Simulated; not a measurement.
Someone proposes this structure and relaxes it. C2H9NSi (intended: SMILES CNC[SiH3]), positions of N2 and C3 exchanged.

```xyz
13

C      1.2457     1.1917     0.2978
N      0.0135    -0.8976     0.4736
C      1.1946    -0.2220    -0.0831
Si    -1.5637    -0.5292    -0.4909
H      2.1793     1.6428    -0.0989
H      1.2593     1.2966     1.4039
H      0.3833     1.7511    -0.1228
H      1.1828    -0.2912    -1.1277
H      0.1813    -1.9936     0.4273
H     -0.1331    -0.6315     1.5430
H     -2.6596    -1.3495     0.0453
H     -1.3605    -0.8576    -1.9096
H     -1.9229     0.8900    -0.3579
```
Charge 0, spin multiplicity 1.

### Question
Describe the outcome of relaxing it with B3LYP (VWN5)/def2-TZVP, restricted.

### Answer
After 15 energy evaluations the energy has fallen by 15.0 kcal/mol and it keeps the bonding that the shown geometry already has, which is not the intended one. The end point (C1): minimum.

Final geometry:
```xyz
13

C      1.2624     1.1867     0.3992
N     -0.0643    -0.9112     0.4527
C      1.1937    -0.2000    -0.2041
Si    -1.5440    -0.5991    -0.5597
H      1.9966     1.7674    -0.1647
H      1.6223     1.1659     1.4359
H      0.3258     1.7871     0.3999
H      0.9154    -0.1324    -1.2660
H      0.1514    -1.8990     0.5432
H     -0.1545    -0.5581     1.4041
H     -2.7710    -1.1692     0.0611
H     -1.2720    -1.2997    -1.8262
H     -1.6618     0.8615    -0.6753
```

Another start of this set ends 72.7 kcal/mol lower at this level (CCN[SiH3]; C1). Bonds are judged by distance (1.2 times the sum of covalent radii, 1.32 for bridging hydrogen, 1.5 where pieces are held stiffly; atoms across a flat four-ring of two O, N, S or halogen bridges, and doubly bridged s-block atoms, are not joined).
